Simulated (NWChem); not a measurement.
|  | SMILES | formula | geometry optimised at |
|---|---|---|---|
| A | F[Si](Cl)(Cl)[SeH] | SiHSeCl2F | B3LYP/6-31G* (spherical d) |
| B | [PH2][InH2] | InPH4 | PBE0/def2-SVP |
| C | [GeH3][Cd][I] | CdGeH3I | PBE0/def2-SVP |
| D | [F][Al]([SiH3])[Cl] | AlSiH3ClF | PBE0/def2-SVP |

Problem. Rank by dipole moment, lowest first, as NWChem gives it at B3LYP/def2-SVP; def2 core potentials past Kr. Flexible species stand in one conformer each, which need not be the lowest.

Solution. B (0.76 D), A (1.28 D), D (1.61 D), C (2.20 D)
